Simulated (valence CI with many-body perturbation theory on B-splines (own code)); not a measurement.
**E1 transitions of Ds97+**

Method: configuration interaction combined with many-body perturbation theory (CI+MBPT): three valence electrons over a frozen Dirac-Fock core [Ne], radial functions for each j: 11 s, 11 p, 10 d, 8 f, 5 g, 2 h, with the one-electron correlation potential Σ1, the two-electron term Σ2, the three-electron term Σ3, Breit, model QED; selected CI, second order for the rest, scaled by the run's own slope (own B-spline code, finite nucleus).

No measured spectrum was set against this ion. As an estimate, large intervals hold to a few tenths of a per cent, small ones and those within an open d or f shell to about a per cent.

Lines 201 to 250 of 555 in falling wavelength, among levels below 800.01 Ry, chosen from the strongest by gf and those to the six lowest levels. Wavelengths and rates use the calculated energies. Electric multipoles are in the length gauge, E1 and E2 with the static RPA response of the core. Weak lines are less certain than strong ones. Lines between different terms over intervals too small for the method are left out, as are lines whose strength nearly cancels. The highest levels of a list are the least certain.

Levels are named by their leading jj configuration (3d3/2^4 stands for four electrons in 3d with j = 3/2), which in mixed levels can hold well under half, so a name can repeat and another be missing. Letters in brackets count levels of one name in rising energy.

| λ vac (Å) | Upper | Lower | A (s⁻¹) | S (a.u.) |
| --- | --- | --- | --- | --- |
| 4.092 | (3p1/2 3d3/2^2) J=5/2 | (3p1/2^2 3d3/2) J=3/2 | 2.79e+13 | 5.67e-03 |
| 4.092 | (3p3/2 3d5/2^2) J=11/2 | (3s 3d5/2^2) J=9/2 | 1.08e+14 | 4.40e-02 |
| 4.090 | (3p1/2 3p3/2 3d3/2) J=5/2 [a] | (3s 3p1/2 3d3/2) J=5/2 | 1.45e+13 | 2.93e-03 |
| 4.089 | (3p3/2 3d3/2 3d5/2) J=7/2 [b] | (3s 3d3/2 3d5/2) J=9/2 | 1.96e+13 | 5.29e-03 |
| 4.089 | (3d3/2^2 3d5/2) J=5/2 [a] | (3p1/2 3d3/2 3d5/2) J=3/2 [b] | 1.11e+13 | 2.25e-03 |
| 4.088 | (3p3/2^2 3d3/2) J=3/2 [b] | (3s 3p3/2 3d3/2) J=1/2 [b] | 1.29e+14 | 1.74e-02 |
| 4.088 | (3p3/2 3d3/2 3d5/2) J=3/2 [b] | (3s 3d3/2 3d5/2) J=3/2 [b] | 3.19e+13 | 4.31e-03 |
| 4.086 | (3p3/2 3d5/2^2) J=1/2 | (3s 3d5/2^2) J=3/2 | 1.14e+14 | 7.65e-03 |
| 4.086 | (3p3/2 3d5/2^2) J=3/2 [a] | (3s 3d5/2^2) J=1/2 | 5.80e+13 | 7.81e-03 |
| 4.085 | (3p3/2 3d3/2 3d5/2) J=3/2 [c] | (3s 3d3/2 3d5/2) J=1/2 | 6.58e+13 | 8.85e-03 |
| 4.083 | (3p3/2 3d3/2 3d5/2) J=7/2 [a] | (3s 3d3/2 3d5/2) J=5/2 [a] | 5.89e+13 | 1.58e-02 |
| 4.083 | (3p3/2^2 3d5/2) J=5/2 [a] | (3s 3p3/2 3d5/2) J=3/2 [b] | 9.36e+13 | 1.89e-02 |
| 4.082 | (3p3/2 3d3/2^2) J=3/2 [b] | (3s 3d3/2^2) J=1/2 | 1.50e+14 | 2.01e-02 |
| 4.080 | (3p3/2 3d3/2 3d5/2) J=7/2 [c] | (3s 3d3/2 3d5/2) J=5/2 [b] | 4.16e+13 | 1.12e-02 |
| 4.079 | (3p3/2 3d3/2 3d5/2) J=5/2 [c] | (3s 3d3/2 3d5/2) J=5/2 [b] | 3.01e+13 | 6.06e-03 |
| 4.075 | (3p3/2 3d3/2^2) J=5/2 | (3p1/2 3p3/2 3d3/2) J=3/2 [b] | 1.26e+14 | 2.53e-02 |
| 4.074 | (3d3/2^2 3d5/2) J=3/2 | (3p1/2 3d3/2 3d5/2) J=3/2 [b] | 5.83e+13 | 7.78e-03 |
| 4.074 | (3p1/2 3p3/2^2) J=3/2 | (3s 3p1/2 3p3/2) J=3/2 [b] | 1.08e+13 | 1.44e-03 |
| 4.073 | (3s 3p3/2 3d3/2) J=3/2 [b] | (3s^2 3d3/2) J=3/2 | 4.26e+13 | 5.69e-03 |
| 4.072 | (3p3/2 3d3/2^2) J=1/2 | (3p1/2 3p3/2 3d3/2) J=3/2 [b] | 6.64e+13 | 4.42e-03 |
| 4.071 | (3p3/2 3d3/2 3d5/2) J=9/2 [b] | (3s 3d3/2 3d5/2) J=7/2 [b] | 1.10e+14 | 3.66e-02 |
| 4.070 | (3p3/2 3d3/2 3d5/2) J=5/2 [a] | (3s 3d3/2 3d5/2) J=3/2 [a] | 4.24e+13 | 8.46e-03 |
| 4.070 | (3p3/2 3d3/2 3d5/2) J=5/2 [b] | (3s 3d3/2 3d5/2) J=7/2 [a] | 1.01e+13 | 2.01e-03 |
| 4.069 | (3p3/2^2 3d5/2) J=3/2 | (3s 3p3/2 3d5/2) J=5/2 [b] | 7.28e+13 | 9.69e-03 |
| 4.069 | (3s 3p3/2 3d3/2) J=5/2 [a] | (3s 3p1/2 3p3/2) J=5/2 | 3.25e+12 | 6.49e-04 |
| 4.069 | (3p1/2 3p3/2 3d5/2) J=5/2 [b] | (3s 3p1/2 3d5/2) J=3/2 | 2.28e+13 | 4.55e-03 |
| 4.068 | (3p1/2 3p3/2 3d3/2) J=3/2 [a] | (3s 3p1/2 3d3/2) J=5/2 | 2.84e+13 | 3.78e-03 |
| 4.068 | (3p3/2 3d3/2 3d5/2) J=5/2 [b] | (3s 3d3/2 3d5/2) J=3/2 [a] | 4.62e+13 | 9.22e-03 |
| 4.068 | (3p3/2 3d3/2 3d5/2) J=1/2 [a] | (3s 3d3/2 3d5/2) J=3/2 [a] | 5.93e+13 | 3.94e-03 |
| 4.067 | (3p3/2 3d3/2 3d5/2) J=3/2 [a] | (3p1/2 3p3/2 3d5/2) J=3/2 [b] | 2.52e+13 | 3.35e-03 |
| 4.067 | (3p3/2 3d3/2 3d5/2) J=3/2 [c] | (3s 3d3/2 3d5/2) J=3/2 [b] | 6.28e+13 | 8.33e-03 |
| 4.066 | (3p3/2^2 3d3/2) J=3/2 [b] | (3s 3p3/2 3d3/2) J=5/2 [c] | 9.29e+13 | 1.23e-02 |
| 4.066 | (3p3/2^2 3d5/2) J=3/2 | (3s 3p3/2 3d5/2) J=3/2 [b] | 6.87e+13 | 9.12e-03 |
| 4.065 | (3p3/2 3d3/2 3d5/2) J=1/2 [b] | (3s 3d3/2 3d5/2) J=1/2 | 1.39e+14 | 9.19e-03 |
| 4.065 | (3p3/2^2 3d5/2) J=7/2 | (3s 3p3/2 3d5/2) J=7/2 [a] | 6.11e+13 | 1.62e-02 |
| 4.064 | (3p3/2^2 3d5/2) J=9/2 | (3s 3p3/2 3d5/2) J=7/2 [a] | 1.15e+13 | 3.82e-03 |
| 4.064 | (3p1/2 3p3/2 3d5/2) J=5/2 [b] | (3s 3p1/2 3d5/2) J=5/2 [b] | 1.31e+13 | 2.60e-03 |
| 4.064 | (3p1/2 3p3/2 3d5/2) J=7/2 [a] | (3s 3p1/2 3d5/2) J=5/2 [a] | 6.57e+13 | 1.74e-02 |
| 4.063 | (3d3/2^2 3d5/2) J=5/2 [a] | (3p1/2 3d3/2 3d5/2) J=5/2 [b] | 7.39e+13 | 1.47e-02 |
| 4.063 | (3p3/2^3) J=3/2 | (3s 3p3/2^2) J=3/2 | 2.30e+14 | 3.04e-02 |
| 4.063 | (3s 3p1/2 3p3/2) J=3/2 [b] | (3s^2 3p1/2) J=1/2 | 1.74e+13 | 2.30e-03 |
| 4.063 | (3p3/2 3d3/2 3d5/2) J=7/2 [c] | (3s 3d3/2 3d5/2) J=9/2 | 1.10e+13 | 2.92e-03 |
| 4.062 | (3p3/2 3d3/2 3d5/2) J=9/2 [a] | (3p1/2 3p3/2 3d5/2) J=7/2 [b] | 6.95e+13 | 2.30e-02 |
| 4.062 | (3d3/2^2 3d5/2) J=1/2 | (3p1/2 3d3/2 3d5/2) J=3/2 [b] | 7.14e+13 | 4.72e-03 |
| 4.061 | (3p3/2^2 3d5/2) J=5/2 [b] | (3s 3p3/2 3d5/2) J=5/2 [b] | 1.48e+14 | 2.95e-02 |
| 4.060 | (3s 3p3/2 3d5/2) J=7/2 [b] | (3s^2 3d5/2) J=5/2 | 1.47e+14 | 3.89e-02 |
| 4.060 | (3d3/2^2 3d5/2) J=9/2 | (3p1/2 3d3/2 3d5/2) J=7/2 [b] | 7.58e+13 | 2.50e-02 |
| 4.059 | (3p3/2 3d5/2^2) J=7/2 [a] | (3s 3d5/2^2) J=9/2 | 7.78e+12 | 2.06e-03 |
| 4.059 | (3p3/2 3d5/2^2) J=3/2 [b] | (3s 3d5/2^2) J=1/2 | 5.35e+13 | 7.06e-03 |
| 4.057 | (3p3/2 3d3/2 3d5/2) J=5/2 [d] | (3s 3d3/2 3d5/2) J=3/2 [b] | 4.37e+13 | 8.64e-03 |

A run of the calculation behind this needed 82 s (wall time) on one thread of Arm Neoverse V1. The host was shared, so the time is rough.
